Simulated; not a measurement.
Isolated molecules relaxed with PBE0-D4/def2-TZVP; ΔE leaves out vibrations. CCSD(T)/CBS is the MP2 limit (def2-TZVPP, def2-QZVPP) plus CCSD(T) − MP2 in def2-TZVPP, frozen cores. This one scheme is used for every species. Functionals use def2-TZVPP. One conformer a species, not always the lowest.

Reaction (cleavage of the Al–Si bond): `C[SiH]([AlH2])CF` + H₂S → `[AlH2][SH]` + `C[SiH2]CF`

CCSD(T)/CBS gives -127.4 kJ/mol.

Q: Another level gave -129.4 kJ/mol. Which?
A. r2SCAN0-D4/def2-TZVPP
B. RPA@PBE/def2-TZVPP
C. MP2/def2-TZVPP
D. revPBE-D4/def2-TZVPP

A: A. r2SCAN0-D4 -129.4, RPA@PBE/def2-TZVPP -121.3, MP2/def2-TZVPP -134.9, revPBE-D4 -113.7 kJ/mol.

Largest T1 diagnostic among the species: 0.012.

The D4 term adds +3.4 kJ/mol with B3LYP and +2.3 kJ/mol with PBE0; it sums over pairs of atoms, weighted by their polarisabilities, and B3LYP, whose exchange is more repulsive, gets the larger term. From PBE to PBE0 (25 % exact exchange), in def2-TZVPP and without D4, ΔE moves by −4.6 kJ/mol.

CCSD(T)/CBS has its own doubt, a few kJ/mol and more with outer-core shells, so smaller differences from it don't rank the levels.

B3LYP here is the variant with VWN-RPA as its local correlation; programs differ in this.

Wall-clock times of runs on species here (3 to 13 atoms): revPBE-D4/def2-TZVPP single point (4 runs), 0.15 to 2.7 s each; CCSD(T)/def2-TZVPP single point (4 runs), 0.3 s to 8.8 min each. They ran on 2 to 4 threads of Arm Neoverse V1 or Arm Neoverse V2 (where recorded). Some hosts were shared, so the times are rough. The program was a development build.
